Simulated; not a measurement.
Start from `CO[SiH](Cl)SC` and change one atom or group to get `CO[SiH](Cl)Cl`.

PBE0-D4/def2-TZVP geometries, multiplicity 1. Each molecule was computed in one conformer, which needn't be the lowest.

```json
{"property": "HOMO energy (B3LYP/def2-TZVPP) / eV", "`CO[SiH](Cl)SC`": "-6.92"}
{"property": "HOMO energy (ωB97M-V/def2-TZVPP) / eV", "`CO[SiH](Cl)SC`": "-9.37"}
{"property": "HOMO energy (PBE0/def2-TZVPP) / eV", "`CO[SiH](Cl)SC`": "-7.18"}
{"property": "LUMO energy (PBE0/def2-TZVPP) / eV", "`CO[SiH](Cl)SC`": "-0.04"}
{"property": "HOMO–LUMO gap (PBE/def2-TZVPP) / eV", "`CO[SiH](Cl)SC`": "4.98"}
{"property": "HOMO–LUMO gap (PBE0/def2-TZVPP) / eV", "`CO[SiH](Cl)SC`": "7.13"}
```

Task: What does the change do to each property? (Best estimate.)

Result: Computed: 
| property | `CO[SiH](Cl)Cl` | shift |
| --- | --- | --- |
| HOMO energy (B3LYP/def2-TZVPP) / eV | -8.62 | -1.70 |
| HOMO energy (ωB97M-V/def2-TZVPP) / eV | -11.22 | -1.85 |
| HOMO energy (PBE0/def2-TZVPP) / eV | -8.89 | -1.71 |
| LUMO energy (PBE0/def2-TZVPP) / eV | 0.60 | 0.64 |
| HOMO–LUMO gap (PBE/def2-TZVPP) / eV | 6.98 | 2.00 |
| HOMO–LUMO gap (PBE0/def2-TZVPP) / eV | 9.49 | 2.36 |

With PBE0 the HOMO falls by 1.71 eV and the LUMO rises by 0.64 eV, so the gap widens by about 2.35 eV. PBE moves the HOMO by -1.39 eV and ωB97M-V by -1.85 eV.

B3LYP here is the variant with VWN-RPA as its local correlation; programs differ in this.

Positive LUMOs are unbound, so they and the gaps depend on the basis.

Wall times of runs on species here (9 to 13 atoms): PBE0-D4/def2-TZVPP single point (2 runs), 1.8 to 3.3 s each on 2 to 4 threads, plus one NVIDIA H100 GPU for one of the runs; PBE0-D4/def2-TZVP vibrational analysis, 2.3 min on 4 threads. They ran on AMD EPYC 7R13 or Arm Neoverse V1. The hosts and some GPUs were shared with other jobs. The program was a development build.
